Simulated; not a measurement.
Molecule: SbBr, net charge 0, triplet state. 
Coordinates optimised at B3LYP-D3(BJ)/def2-TZVP:
SMILES: [Sb][Br]
```xyz
2

Sb     0.0000     0.0000    -1.0242
Br     0.0000     0.0000     1.4924
```
Charge 0, spin multiplicity 3.

Parts of the frozen-core correlation energy in def2-QZVPP (hartree). Frozen orbitals: 23; correlated occupied orbitals by spin: 7 and 5; virtual: 141 and 143.

```csv
term,value
reference (HF),-2811.78021
MP2 opposite-spin,___
MP2 same-spin,___
CCSD correlation,___
(T),-0.01355
T1 diagnostic,0.017
largest doubles amplitude,0.056
<S^2> of the reference,2.020
```

Problem. Some entries are withheld; supply them.

Solution. 
- MP2 opposite-spin, value: -0.19781
- MP2 same-spin, value: -0.06150
- CCSD correlation, value: -0.28295
